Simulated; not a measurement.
Reactions of `NC#C[O][GeH3]`.

Program: an electronic-structure code. Geometries: PBE0-D4/def2-TZVP. ΔE: electronic, gas phase. CCSD(T)/CBS is the MP2 limit (def2-TZVPP, def2-QZVPP) plus CCSD(T) − MP2 in def2-TZVPP, frozen cores. This one scheme is used for every species. DFT in def2-TZVPP. B3LYP here is the variant with VWN-RPA as its local correlation; programs differ in this. For Ge outer-core shells are correlated without core-valence functions, which leaves a few kJ/mol of doubt a bond. Scalar relativity is left out up to krypton. Each species was taken in one conformer, which may not be the lowest.

```
                                                              reaction  CCSD(T)/CBS(def2) (eV)
                                  `NC#C[O][GeH3]` → `[GeH3][CH]1N=CO1`                       ?
                          `NC#C[O][GeH3]` + H₂ → `C#CN` + `[OH][GeH3]`                   -1.25
                 `NC#C[O][GeH3]` + `C=CS` → `C=[C](S)[GeH3]` + `NC#CO`                    0.38
                                  `NC#C[O][GeH3]` → `NC#CO` + `[GeH2]`                    2.08
                             `NC#C[O][GeH3]` → `N=[C]1[CH2][GeH]1[OH]`                   -0.84
                                `NC#C[O][GeH3]` → `[OH][GeH2][C]1=CN1`                    0.41
         `NC#C[O][GeH3]` + `CN[SiH3]` → `C[N]([SiH3])[GeH3]` + `NC#CO`                       ?
`NC#C[O][GeH3]` + `N[SiH2][SiH3]` → `[SiH3][SiH2][NH][GeH3]` + `NC#CO`                    0.21
```

Question: Fill in the missing values. (Best estimate.)

Answer: The calculation gave: `NC#C[O][GeH3]` → `[GeH3][CH]1N=CO1`: -0.36 eV; `NC#C[O][GeH3]` + `CN[SiH3]` → `C[N]([SiH3])[GeH3]` + `NC#CO`: +0.21 eV.

Largest T1 diagnostic: 0.014, for `[GeH3][CH]1N=CO1`.

Wall-clock times of runs on species here (2 to 13 atoms): PBE0-D4/def2-TZVPP single point (15 runs), 0.05 to 20 s each on 2 to 4 threads; CCSD(T)/def2-TZVPP single point (15 runs), 0.1 s to 8.2 min each on 2 to 4 threads, plus one NVIDIA H100 GPU for one of the runs. They ran on various AMD EPYC, Arm Neoverse and Intel Xeon processors (where recorded). Some hosts and some GPUs were shared, so the times are rough. The program was a development build.
